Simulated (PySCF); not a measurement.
Isomers of C7H9N, from PySCF 2.14.0, PBE0-D3(BJ)/def2-SVP geometry optimisation, gas phase. One conformer each, no zero-point energy, no frequencies.

Question: Which isomer lies lowest at this level?
A. p-toluidine, `Cc1ccc(N)cc1`: A = 5478, B = 1453, C = 1158 MHz, dipole 1.63 D
B. `CC(C)(C)C#CC#N` (4,4-dimethylpent-2-ynenitrile): A = 4530, B = 904.8, C = 904.8 MHz, dipole 5.37 D
C. `[NH2:1][CH2:2][c:3]1[cH:4][cH:5][cH:6][cH:7][cH:8]1` with H–N1–C2–C3 58° and -58°, N1–C2–C3–C4 -88° (benzylamine): A = 4592, B = 1468, C = 1214 MHz, dipole 1.19 D
D. `[CH3:1][CH2:2][c:3]1[cH:4][cH:5][cH:6][cH:7][n:8]1` with C1–C2–C3–C4 -119° (2-ethylpyridine): A = 4747, B = 1534, C = 1246 MHz, dipole 1.72 D
E. `[CH3:1][CH2:2][c:3]1[cH:4][cH:5][cH:6][n:7][cH:8]1` with C1–C2–C3–C4 -87°: A = 4662, B = 1490, C = 1240 MHz, dipole 2.40 D

Answer: A. That is p-toluidine (`CC1=CC=C(N)C=C1`), 5.5 kcal/mol below the next.

```tsv
SMILES	mapped SMILES	E (Eh)	relative (kcal/mol)	relative (kJ/mol)	dipole (D)
Cc1ccc(N)cc1	[CH3:1][c:2]1[cH:3][cH:4][c:5]([NH2:6])[cH:7][cH:8]1	-326.31616	0.0	0.0	1.63
CCc1ccccn1	[CH3:1][CH2:2][c:3]1[cH:4][cH:5][cH:6][cH:7][n:8]1	-326.30735	5.5	23.1	1.72
CCc1cccnc1	[CH3:1][CH2:2][c:3]1[cH:4][cH:5][cH:6][n:7][cH:8]1	-326.30415	7.5	31.5	2.40
NCc1ccccc1	[NH2:1][CH2:2][c:3]1[cH:4][cH:5][cH:6][cH:7][cH:8]1	-326.30108	9.5	39.6	1.19
CC(C)(C)C#CC#N	[CH3:1][C:2]([CH3:3])([CH3:4])[C:5]#[C:6][C:7]#[N:8]	-326.21884	61.1	255.5	5.37
```

As drawn, the lowest has an aromatic ring and an N–H bond, which the highest lacks; the highest has a C≡N group, a C≡C bond and a quaternary carbon, which the lowest lacks.

Cost: 5 timed runs behind this (PBE0-D3(BJ)/def2-SVP geometry optimisation; inputs of 17 atoms) took 38 s to 1.8 min of wall time each (median 75 s), on one thread of various AMD EPYC, Arm Neoverse and Intel Xeon processors. The hosts were shared with other jobs, which can slow a run.
